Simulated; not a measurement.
**Energy profile**

The step: CH₆OSi ([CH3][SiH2][OH]) + NH₃ → SiNH₅O ([NH2][SiH2][OH]) + CH₄; bonds formed: Si1–N7, C2–H6; bonds broken: Si1–C2, H6–N7 (atoms numbered as in the saddle structure below).

| atom | x (Å) | y (Å) | z (Å) |
| --- | --- | --- | --- |
| Si1 | 0.3315 | 0.7253 | 0.2586 |
| C2 | -0.6080 | -1.2711 | 0.9117 |
| H3 | 1.4973 | 0.2246 | 1.0159 |
| H4 | -0.9731 | 1.2559 | 0.7365 |
| O5 | 1.0470 | 2.1574 | -0.2712 |
| H6 | -0.1949 | -0.9484 | -0.5376 |
| N7 | 0.1904 | -0.1957 | -1.3648 |
| H8 | -0.5443 | -0.8994 | 1.9397 |
| H9 | -1.6719 | -1.4678 | 0.7256 |
| H10 | -0.0765 | -2.2331 | 0.9153 |
| H11 | 0.4489 | 2.8799 | -0.4631 |
| H12 | -0.5086 | 0.1385 | -2.0161 |
| H13 | 1.0624 | -0.3661 | -1.8506 |

Electronic energies by CCSD(T) at an estimated basis limit (MP2 extrapolated from triple and quadruple zeta, plus CCSD(T) − MP2 in triple zeta), on PBE0-D4/def2-TZVP structures; CH₉NOSi, closed shell; no counterpoise correction. Program: an electronic-structure code. Basis: def2-TZVPP and def2-QZVPP. Cores are frozen in the correlated methods. Extrapolation: Hartree–Fock as exp(−7.88 √X), correlation as X^−2.97.

Give the profile in eV, counted from the separated reactants. (To be estimated.)

By the calculation:
| point | eV |
| --- | --- |
| separated: CH₆OSi (linked as [CH3][SiH2][OH]; Si1, C2, H3, H4, O5, H8, H9, H10, H11; singlet) + NH₃ (H6, N7, H12, H13; singlet) | 0.000 |
| start structure | -0.143 |
| saddle | 2.083 |
| end structure | -0.724 |
| separated: SiNH₅O (linked as [NH2][SiH2][OH]; Si1, H3, H4, O5, N7, H11, H12, H13; singlet) + CH₄ (C2, H6, H8, H9, H10; singlet) | -0.685 |

T1 diagnostic: at most 0.011.

For scale, one of the runs: CCSD(T)/def2-TZVPP, 261 basis functions, launched by `dft run in.yaml --threads 4 --pin off --events-out ev --progress --plain --max-ram 9574MiB`. Hardware: 4 CPU threads of an Intel Xeon, shared host. Wall time 3.1 min; peak host memory 6.2 GiB.
